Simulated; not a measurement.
**Molecular dynamics of Be16N**

Input:

```yaml
accuracy: low
crystal:
  lattice:
    - [-2.29, -3.966396, 0.0]
    - [3.435, -1.983198, 0.0]
    - [0.0, 0.0, 7.17686]
  atoms:
    - { symbol: Be, position: [0.7504692, 0.49952953, 0.00525627] }
    - { symbol: Be, position: [0.50466847, 0.33135031, 0.2460634] }
    - { symbol: Be, position: [0.75072156, 0.53300514, 0.49373508] }
    - { symbol: Be, position: [0.50833554, 0.33553532, 0.75476031] }
    - { symbol: Be, position: [0.50476241, 0.00185778, 0.00343294] }
    - { symbol: Be, position: [0.25054132, 0.83777779, 0.24568934] }
    - { symbol: Be, position: [0.50876744, -0.00273426, 0.49465726] }
    - { symbol: Be, position: [0.25054606, 0.83801908, 0.76108337] }
    - { symbol: Be, position: [0.2505306, 0.49541325, 0.00377918] }
    - { symbol: Be, position: [-0.00358318, 0.33118537, 0.24600851] }
    - { symbol: Be, position: [0.25062317, 0.49405723, 0.48863716] }
    - { symbol: Be, position: [-0.00689379, 0.33523074, 0.75481526] }
    - { symbol: Be, position: [-0.00364363, 0.00195745, 0.00350489] }
    - { symbol: Be, position: [0.75046868, 0.83369174, 0.24427597] }
    - { symbol: Be, position: [-0.00725983, -0.00254616, 0.49457209] }
    - { symbol: Be, position: [0.75072532, 0.79959677, 0.75575812] }
    - { symbol: "N", position: [0.25077766, 0.165724, 0.62466985] }
basis:
  ecutwfc: 420.0
kpoints:
  mp_grid: { grid: [2, 3, 2] }
hamiltonian:
  xc: pbesol
scf:
  occupations: { method: fermi_dirac, width: 0.05 }
  lower_state_search: "off"
md:
  timestep: 1
  n_steps: 300
  ensemble: nve
  temperature: 3000.0
  initial_velocities: maxwell_boltzmann
  seed: 328542
```

Command:

```bash
$ dft run input.yaml --threads 1 --pin off --max-ram 3072MiB --backend cpu --events-out ev --progress --plain --runs-dir out
```

It starts from a relaxed structure.

Output, in part (step lines):

```
md step     0: t =     0.00 fs  T =  3000.0 K  F+E_penalty+E_count = -1823.22284980 eV  E_kin = 6.204480 eV  conserved = -1817.01836985 eV  (7 SCF iters)
md step     1: t =     1.00 fs  T =  2971.6 K  F+E_penalty+E_count = -1823.16355650 eV  E_kin = 6.145824 eV  conserved = -1817.01773237 eV  (7 SCF iters)
md step     2: t =     2.00 fs  T =  2890.3 K  F+E_penalty+E_count = -1822.99439193 eV  E_kin = 5.977597 eV  conserved = -1817.01679520 eV  (7 SCF iters)
md step     3: t =     3.00 fs  T =  2761.6 K  F+E_penalty+E_count = -1822.72759267 eV  E_kin = 5.711372 eV  conserved = -1817.01622102 eV  (8 SCF iters)
md step     4: t =     4.00 fs  T =  2591.0 K  F+E_penalty+E_count = -1822.37398180 eV  E_kin = 5.358660 eV  conserved = -1817.01532148 eV  (7 SCF iters)
md step     5: t =     5.00 fs  T =  2385.8 K  F+E_penalty+E_count = -1821.94835612 eV  E_kin = 4.934273 eV  conserved = -1817.01408353 eV  (6 SCF iters)
md step     6: t =     6.00 fs  T =  2155.6 K  F+E_penalty+E_count = -1821.47070357 eV  E_kin = 4.458141 eV  conserved = -1817.01256226 eV  (4 SCF iters)
md step     7: t =     7.00 fs  T =  1912.1 K  F+E_penalty+E_count = -1820.96531327 eV  E_kin = 3.954544 eV  conserved = -1817.01076952 eV  (5 SCF iters)
[... lines left out ...]
md step   300: t =   300.00 fs  T =  1478.7 K  F+E_penalty+E_count = -1820.07228742 eV  E_kin = 3.058107 eV  conserved = -1817.01418019 eV  (7 SCF iters)
```

The steps, from the saved trajectory:

```json
{"time (fs)": "0.0", "T (K)": "3000", "potential energy less start (eV)": "0.000", "conserved less start (meV/atom)": "0.00"}
{"time (fs)": "10.0", "T (K)": "1234", "potential energy less start (eV)": "3.664", "conserved less start (meV/atom)": "0.73"}
{"time (fs)": "20.0", "T (K)": "1023", "potential energy less start (eV)": "4.096", "conserved less start (meV/atom)": "0.43"}
{"time (fs)": "30.0", "T (K)": "1381", "potential energy less start (eV)": "3.356", "conserved less start (meV/atom)": "0.50"}
{"time (fs)": "40.0", "T (K)": "1454", "potential energy less start (eV)": "3.202", "conserved less start (meV/atom)": "0.28"}
{"time (fs)": "50.0", "T (K)": "965", "potential energy less start (eV)": "4.220", "conserved less start (meV/atom)": "0.59"}
{"time (fs)": "60.0", "T (K)": "1518", "potential energy less start (eV)": "3.070", "conserved less start (meV/atom)": "0.30"}
{"time (fs)": "70.0", "T (K)": "1215", "potential energy less start (eV)": "3.700", "conserved less start (meV/atom)": "0.51"}
{"time (fs)": "80.0", "T (K)": "1335", "potential energy less start (eV)": "3.450", "conserved less start (meV/atom)": "0.41"}
{"time (fs)": "90.0", "T (K)": "1393", "potential energy less start (eV)": "3.330", "conserved less start (meV/atom)": "0.43"}
{"time (fs)": "100.0", "T (K)": "1620", "potential energy less start (eV)": "2.861", "conserved less start (meV/atom)": "0.39"}
{"time (fs)": "110.0", "T (K)": "1296", "potential energy less start (eV)": "3.533", "conserved less start (meV/atom)": "0.47"}
{"time (fs)": "120.0", "T (K)": "1323", "potential energy less start (eV)": "3.476", "conserved less start (meV/atom)": "0.45"}
{"time (fs)": "130.0", "T (K)": "1577", "potential energy less start (eV)": "2.949", "conserved less start (meV/atom)": "0.40"}
{"time (fs)": "140.0", "T (K)": "1299", "potential energy less start (eV)": "3.527", "conserved less start (meV/atom)": "0.48"}
{"time (fs)": "150.0", "T (K)": "1374", "potential energy less start (eV)": "3.369", "conserved less start (meV/atom)": "0.37"}
{"time (fs)": "160.0", "T (K)": "1744", "potential energy less start (eV)": "2.601", "conserved less start (meV/atom)": "0.23"}
{"time (fs)": "170.0", "T (K)": "1157", "potential energy less start (eV)": "3.821", "conserved less start (meV/atom)": "0.59"}
{"time (fs)": "180.0", "T (K)": "1451", "potential energy less start (eV)": "3.209", "conserved less start (meV/atom)": "0.30"}
{"time (fs)": "190.0", "T (K)": "1269", "potential energy less start (eV)": "3.589", "conserved less start (meV/atom)": "0.53"}
{"time (fs)": "200.0", "T (K)": "1266", "potential energy less start (eV)": "3.593", "conserved less start (meV/atom)": "0.44"}
{"time (fs)": "210.0", "T (K)": "1487", "potential energy less start (eV)": "3.135", "conserved less start (meV/atom)": "0.42"}
{"time (fs)": "220.0", "T (K)": "1427", "potential energy less start (eV)": "3.259", "conserved less start (meV/atom)": "0.39"}
{"time (fs)": "230.0", "T (K)": "1139", "potential energy less start (eV)": "3.858", "conserved less start (meV/atom)": "0.48"}
{"time (fs)": "240.0", "T (K)": "1485", "potential energy less start (eV)": "3.141", "conserved less start (meV/atom)": "0.42"}
{"time (fs)": "250.0", "T (K)": "1342", "potential energy less start (eV)": "3.436", "conserved less start (meV/atom)": "0.41"}
{"time (fs)": "260.0", "T (K)": "1418", "potential energy less start (eV)": "3.279", "conserved less start (meV/atom)": "0.42"}
{"time (fs)": "270.0", "T (K)": "1764", "potential energy less start (eV)": "2.562", "conserved less start (meV/atom)": "0.38"}
{"time (fs)": "280.0", "T (K)": "1541", "potential energy less start (eV)": "3.027", "conserved less start (meV/atom)": "0.53"}
{"time (fs)": "290.0", "T (K)": "1518", "potential energy less start (eV)": "3.070", "conserved less start (meV/atom)": "0.28"}
{"time (fs)": "300.0", "T (K)": "1479", "potential energy less start (eV)": "3.151", "conserved less start (meV/atom)": "0.25"}
```

All steps were run. The conserved energy stayed within 0.79 meV per atom of its start (net change 0.25 meV per atom), so the integration is sound. Over the second half the temperature averaged 0.47 of the 3000 K drawn at the start: a run that starts near a minimum puts about half its kinetic energy into the potential. A run of 0.3 ps of so small a system gives no equilibrium averages. Limits of this set-up: coarse k mesh, odd electron count without spin, low accuracy level.

Mean squared displacements from the first frame to the last, about the centre of mass: Be 0.11 Å², N 2.10 Å².

Last frame:

```xyz
17
Lattice="-2.2900 -3.9664 0.0000 3.4350 -1.9832 0.0000 0.0000 0.0000 7.1769" Properties=species:S:1:pos:R:3
Be -0.206 -3.654 -0.002
Be 0.190 -2.457 1.977
Be -0.126 -4.035 3.707
Be -0.027 -2.282 5.353
Be -1.267 -1.750 0.015
Be 2.207 -2.663 1.950
Be -1.417 -1.751 3.635
Be 2.105 -2.664 5.777
Be 1.316 -1.770 0.262
Be 1.188 -0.447 1.815
Be 1.410 -1.691 3.888
Be 1.372 -0.676 5.683
Be -0.099 0.066 -0.211
Be 1.167 -4.623 1.462
Be -0.009 0.089 3.387
Be 1.027 -4.806 5.444
N 0.183 -2.569 3.771
```

Run time: 3.7 min on 1 thread of Intel(R) Xeon(R) 6975P-C (Granite Rapids), with other jobs on the host, peak memory 0.43 GiB.
